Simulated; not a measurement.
Reactions of `O[SiH2][SiH](O)F`.

Gas-phase electronic energies from the program, PBE0-D4/def2-TZVP geometries. CBS: MP2 limit from def2 TZ/QZ plus the TZ coupled-cluster correction, frozen cores. This one scheme is used for every species, atoms too. Functionals use def2-TZVPP. No spin–orbit coupling; open shells (•) take unrestricted orbitals. Spin–orbit coupling would lower the free atoms: a little for F, O, Si. def2 core potentials past Kr. For Br, I outer-core shells are correlated without core-valence functions, so the limit isn't a true one: a few kJ/mol of doubt a bond, and 10 to 20 or more in all where bonds break to atoms. Scalar relativity is left out up to krypton. One conformer a species, not always the lowest.

```json
{"reaction": "`O[SiH2][SiH](O)F` + `OCB(F)Br` → `O[SiH2]B(F)Br` + `OC[SiH](O)F`", "CCSD(T)/CBS(def2) (eV)": "0.15"}
{"reaction": "`O[SiH2][SiH](O)F` + NH₃ → `N[SiH](F)[SiH2]O` + H₂O", "CCSD(T)/CBS(def2) (eV)": "0.42"}
{"reaction": "`O[SiH2][SiH](O)F` + HCl → `O[SiH](F)[SiH2]Cl` + H₂O", "CCSD(T)/CBS(def2) (eV)": "?"}
{"reaction": "`O[SiH2][SiH](O)F` + H₂S → `O[SiH](F)[SiH2]S` + H₂O", "CCSD(T)/CBS(def2) (eV)": "0.18"}
{"reaction": "`O[SiH2][SiH](O)F` + `O[Si](F)(Cl)Cl` → `O[SiH2]O[Si](F)(Cl)Cl` + `O[SiH2]F`", "CCSD(T)/CBS(def2) (eV)": "-1.57"}
{"reaction": "`O[SiH2][SiH](O)F` → F• + 5 H• + 2 O• + 2 Si•", "CCSD(T)/CBS(def2) (eV)": "37.94"}
{"reaction": "`O[SiH2][SiH](O)F` + HI → `O[SiH](F)I` + `O[SiH3]`", "CCSD(T)/CBS(def2) (eV)": "?"}
{"reaction": "`O[SiH2][SiH](O)F` + CH₃OH → `CO[SiH2][SiH](O)F` + H₂O", "CCSD(T)/CBS(def2) (eV)": "-0.04"}
{"reaction": "`O[SiH2][SiH](O)F` + `CBO` → `CBO[SiH](O)F` + `O[SiH3]`", "CCSD(T)/CBS(def2) (eV)": "?"}
{"reaction": "`O[SiH2][SiH](O)F` + `[SiH3]P` → `O[SiH2]P[SiH3]` + `O[SiH2]F`", "CCSD(T)/CBS(def2) (eV)": "-0.52"}
```

Question: Fill in the missing values. (An estimate is asked.)

Answer: The calculation gave: `O[SiH2][SiH](O)F` + HCl → `O[SiH](F)[SiH2]Cl` + H₂O: -0.15 eV; `O[SiH2][SiH](O)F` + HI → `O[SiH](F)I` + `O[SiH3]`: -1.12 eV; `O[SiH2][SiH](O)F` + `CBO` → `CBO[SiH](O)F` + `O[SiH3]`: -1.38 eV.

Largest T1 diagnostic: 0.013, for `[SiH3]P`.

Wall-clock times of runs on species here (2 to 13 atoms): PBE0-D4/def2-TZVPP single point (23 runs), 0.2 to 7.5 s each on 2 to 4 threads, plus one NVIDIA H100 GPU for 2 of the runs; CCSD(T)/def2-TZVPP single point (23 runs), 0.25 s to 2.9 min each on 2 to 4 threads, plus one NVIDIA H100 GPU for 2 of the runs; PBE0-D4/def2-TZVP relaxation (23 runs), 0.6 to 86 s each on 2 to 4 threads, plus one NVIDIA H100 GPU for 2 of the runs; PBE0-D4/def2-TZVP vibrational analysis (17 runs), 0.8 s to 2.5 min each on 2 to 4 threads. They ran on various AMD EPYC, Arm Neoverse and Intel Xeon processors (where recorded). Some hosts and some GPUs were shared, and the program was a development build.
